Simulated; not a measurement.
All-electron atom: the uranium ion U40+ in [Kr] 4d10 4f6.

Method: non-relativistic Kohn-Sham, PBE, spin-polarised, spherical densities, point nucleus; open shells are filled with parallel spins first (spin-orbit coupling, left out, can overturn this in heavy ions); relativity is left out, which matters for an element this heavy; computed with a radial shooting solver on a logarithmic mesh with Libxc functionals.

Energy parts (eV):
part                       energy
total                  -673526.46
kinetic                 673439.97
electron-nucleus      -1512546.58
Hartree                 175696.86
exchange-correlation    -10116.71

Orbitals (lengths in bohr, moments of r in powers of bohr):
| orbital | occ. | eigenvalue (eV) | <r> |
|---|---|---|---|
| 1s up | 1 | -102019.2 | 0.01644 |
| 1s down | 1 | -102019.2 | 0.01644 |
| 2s up | 1 | -18979.73 | 0.06879 |
| 2s down | 1 | -18978.95 | 0.06878 |
| 2p up | 3 | -18413.49 | 0.05800 |
| 2p down | 3 | -18413.05 | 0.05800 |
| 3s up | 1 | -5922.413 | 0.1704 |
| 3s down | 1 | -5909.811 | 0.1702 |
| 3p up | 3 | -5648.776 | 0.1615 |
| 3p down | 3 | -5637.434 | 0.1614 |
| 3d up | 5 | -5139.262 | 0.1400 |
| 3d down | 5 | -5131.283 | 0.1398 |
| 4s up | 1 | -2495.281 | 0.3475 |
| 4s down | 1 | -2484.212 | 0.3482 |
| 4p up | 3 | -2368.793 | 0.3445 |
| 4p down | 3 | -2357.550 | 0.3452 |
| 4d up | 5 | -2136.851 | 0.3346 |
| 4d down | 5 | -2124.853 | 0.3355 |
| 4f up | 6 | -1830.338 | 0.3086 |
| 4f down | 0 | -1815.703 | 0.3097 |

The highest occupied level is 4f up at -1830.3 eV. Virial ratio -V/T = 2.00013.

Cost: the run behind this took 0.17 s of wall time on one thread (processor not recorded).
